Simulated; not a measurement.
C$_{2}$H$_{5}$F$_{2}$In, SMILES `C[CH](F)[InH][F]`. Total charge 0; spin multiplicity 1. In: def2 effective core potential.

Cartesian coordinates in Å:
```
C -1.202 0.378 0.405
C -0.240 0.119 -0.726
F -0.824 -0.735 -1.661
In 1.651 -0.702 -0.036
F 2.170 0.464 1.471
H -2.117 0.847 0.030
H -0.739 1.049 1.134
H -1.482 -0.543 0.920
H -0.017 1.054 -1.250
H 2.802 -1.931 -0.287
```

Q: List the harmonic frequencies (cm⁻¹, unscaled) at PBE0-D4/def2-TZVP. (Best estimate.)

A: Computed: 26, 81, 199, 222, 253, 354, 446, 466, 527, 563, 899, 983, 1086, 1128, 1239, 1345, 1399, 1469, 1495, 1868, 3041, 3049, 3115, 3133.

Q: Is this a minimum?

A: Yes, all 24 modes are real.

Q: Give the ideal-gas thermochemistry at 298.15 K and 1 bar (rigid rotor, harmonic oscillator; point group C1, symmetry number 1).

A: Zero-point energy 169.8 kJ/mol; H(298) − E = 192.0 kJ/mol; entropy 373.7 J/(mol·K), of which translation 173.7, rotation 116.2, vibration 83.8; G(298) − E = 80.5 kJ/mol. Modes under 100 cm⁻¹ are hindered rotations or soft bends, so the harmonic entropy is rough.

Q: And at 400, 500, 600, 800 and 1000 K?

A: 
```json
{"T (K)": "400", "H − E (kJ/mol)": "203.9", "S (J/mol/K)": "408.1", "G − E (kJ/mol)": "40.7"}
{"T (K)": "500", "H − E (kJ/mol)": "217.3", "S (J/mol/K)": "437.9", "G − E (kJ/mol)": "-1.6"}
{"T (K)": "600", "H − E (kJ/mol)": "232.0", "S (J/mol/K)": "464.7", "G − E (kJ/mol)": "-46.8"}
{"T (K)": "800", "H − E (kJ/mol)": "264.6", "S (J/mol/K)": "511.4", "G − E (kJ/mol)": "-144.5"}
{"T (K)": "1000", "H − E (kJ/mol)": "300.3", "S (J/mol/K)": "551.2", "G − E (kJ/mol)": "-250.9"}
```

Q: Rotational constants (cm⁻¹)?

A: 0.1558, 0.05862, 0.04452.

Wall times of runs on this molecule (10 atoms): PBE0-D4/def2-TZVP relaxation, 42 s; PBE0-D4/def2-TZVP vibrational analysis, 63 s. They ran on 4 threads of AMD EPYC 9R45. The hosts were shared, so the times are rough. The program was a development build.
